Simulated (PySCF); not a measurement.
**[Dy(MeCN)]2+ at several levels of theory**

Computed with PySCF 2.14.0 (density fitting, no spin-orbit coupling) at the geometry relaxed with PBE0:

```xyz
7
[Dy(MeCN)]2+ (singlet in the valence; each metal's 4f electrons, 10 of them, lie in its core potential, out of spins and levels)
Dy    0.0000    0.0000   -0.5661
N     0.0000    0.0000    1.8404
C     0.0000    0.0000    3.0037
C    -0.0001    0.0000    4.4381
H    -1.0392    0.0000    4.8079
H     0.5195   -0.8999    4.8080
H     0.5195    0.8999    4.8080
```

```csv
level,basis,state,HOMO (eV),gap (eV),charge on Dy1 (e),population of f-type functions on Dy1 (polarisation alone where 4f lies in the core),dipole about the centre of mass (D),largest force component (eV/Å)
PBE0,"Dy lcecp-0-SVP with ECP56, N def2-SVP, C def2-SVP, H def2-SVP",singlet,–,–,1.71,0.01,2.53,0.00
revPBE,the same,singlet,–,–,1.67,0.01,2.75,1.76
wB97X,the same,singlet,–,–,1.73,0.01,2.23,0.66
```

In the lcecp rows the 4f levels are missing from HOMO and gap, and the state counts the valence alone.

Charges are Mulliken's, which hang on the basis. The relaxation used the grid (50, 194), these runs (75, 302) or, all-electron (x2c bases, spin-free X2C Hamiltonian), (99, 590).

Task: What does PBE0 with Dy lcecp-0-TZVP with ECP56, N def2-TZVP, C def2-TZVP, H def2-TZVP give here?

Result: state singlet, charge on Dy1 (e) 1.81, population of f-type functions on Dy1 (polarisation alone where 4f lies in the core) 0.01, dipole about the centre of mass (D) 2.69, largest force component (eV/Å) 0.93. Time: 7.7 s on 2 threads of AMD EPYC 9R14 (Zen 4), with other jobs on the host, from free ions and atoms.

An lcecp potential fixes the number of 4f electrons, so in runs with it no electron can move into or out of that shell; real Dy(II) is rare or takes another configuration.
